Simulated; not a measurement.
Reactions of BF$_{4}$HSi, SMILES `FB[Si](F)(F)F`.

Program: an electronic-structure code. Geometries: PBE0-D4/def2-TZVP. ΔE: electronic, gas phase. CCSD(T)/CBS adds triple-zeta CCSD(T) − MP2 to the extrapolated MP2 energy (def2 sets, frozen cores). This one scheme is used for every species, atoms too. For atomizations the MP2-based limit and the directly extrapolated one differ by several kJ/mol either way, and by 10 to 25 for some Ge, Se and Sn compounds, so smaller differences from it don't rank the levels. DFT in def2-TZVPP. Open shells (•) are unrestricted, without spin–orbit coupling. Spin–orbit coupling would lower the free atoms: a little for B, F, Si. Elements past krypton have def2 core potentials. Bonds to Br, Ge, Se, Sn are less sure, by a few kJ/mol each and by 10 to 20 or more in all where they break to atoms, as the def2 sets lack core-valence functions. Scalar relativity is left out up to krypton. Each species was taken in one conformer, which may not be the lowest.

```
                                                                               reaction  ωB97X-V (kcal/mol)  HF/CBS(def2) (kcal/mol)  r2SCAN-D4 (kcal/mol)  CCSD(T)/def2-SVP (kcal/mol)  CCSD(T)/CBS(def2) (kcal/mol)
     `FB[Si](F)(F)F` + `[F][Sn]([F])([F])[F]` → `FB(F)[Si](F)(F)F` + `[F][SnH]([F])[F]`               -33.2                    -33.2                 -34.4                        -37.1                         -32.5
`FB[Si](F)(F)F` + `[AlH2][N]([SiH3])[SiH3]` → `FBN([SiH3])[SiH3]` + `F[Si](F)(F)[AlH2]`               -11.2                    -11.3                 -11.1                        -11.9                         -10.7
                                          `FB[Si](F)(F)F` + CH₄ → `C[Si](F)(F)F` + `BF`               -10.5                    -12.7                 -10.9                        -10.2                         -11.4
                                         `FB[Si](F)(F)F` + HBr → `F[Si](F)(F)Br` + `BF`               -27.0                    -30.4                 -28.4                        -25.2                         -28.6
                                 `FB[Si](F)(F)F` + `C[SeH]` → `C[Se][Si](F)(F)F` + `BF`               -20.8                    -21.1                 -22.2                        -19.7                         -22.4
                                  `FB[Si](F)(F)F` + `CCC=O` → `O=CBF` + `CC[Si](F)(F)F`                -8.7                     -9.1                  -8.9                         -9.6                          -9.9
                        `FB[Si](F)(F)F` + `B[CH2][GeH3]` → `BCBF` + `F[Si](F)(F)[GeH3]`               -15.2                    -14.7                 -16.6                        -15.2                         -14.4
                                      `FB[Si](F)(F)F` + `CSS` → `CS[Si](F)(F)F` + `FBS`               -47.4                    -47.7                 -49.8                        -53.7                         -48.2
                                                 `FB[Si](F)(F)F` → B• + 4 F• + H• + Si•               731.0                    559.0                 733.3                        674.4                         732.5
                               `FB[Si](F)(F)F` + `CC(O)Cl` → `CC(Cl)OBF` + `F[SiH](F)F`               -41.9                    -46.2                 -42.7                        -47.5                         -43.4
```

Largest T1 diagnostic: 0.015, for `[F][Sn]([F])([F])[F]`.

Wall-clock times of runs on species here (2 to 12 atoms): PBE0-D4/def2-TZVPP single point (26 runs), 0.25 to 5.5 s each; CCSD(T)/def2-SVP single point (26 runs), 0.2 to 13 s each; r2SCAN-D4/def2-TZVPP single point (26 runs), 0.6 to 9.5 s each; PBE0-D4/def2-TZVP relaxation (26 runs), 0.85 to 74 s each; CCSD(T)/def2-TZVPP single point (26 runs), 0.55 s to 6.2 min each; PBE0-D4/def2-TZVP vibrational analysis (26 runs), 1.7 s to 3.8 min each. They ran on 2 to 4 threads of various AMD EPYC, Arm Neoverse and Intel Xeon processors (where recorded). Some hosts were shared, and the program was a development build.
